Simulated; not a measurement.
Candidate structures and what became of them. [SrH3]−. Multiplicity 1 throughout.

Method: CCSD(T)/def2-TZVPD with def2 ECPs, restricted, no frozen orbitals as run.

```json
[
 {"": "A", "start": "trigonal planar", "first stationary point": "minimum", "final structure": "same bonds, trigonal planar", "point group": "D3h", "ΔE (kcal/mol)": "0.0"},
 {"": "B", "start": "T-shaped", "first stationary point": "minimum", "final structure": "same bonds, trigonal planar", "point group": "D3h", "ΔE (kcal/mol)": "0.0"},
 {"": "C", "start": "pyramidal, angles summing to 284°", "first stationary point": "minimum", "final structure": "same bonds, trigonal planar", "point group": "D3h", "ΔE (kcal/mol)": "0.0"}
]
```

ΔE is the electronic energy of the final structure above the lowest one found. Bonds are judged by distance (1.2 times the sum of covalent radii, 1.32 for bridging hydrogen, 1.5 where pieces are held stiffly; atoms across a flat four-ring of two O, N, S or halogen bridges, and doubly bridged s-block atoms, are not joined). A few starts can't show that the lowest structure is among them.
Frozen orbitals beyond the core potentials: 0.
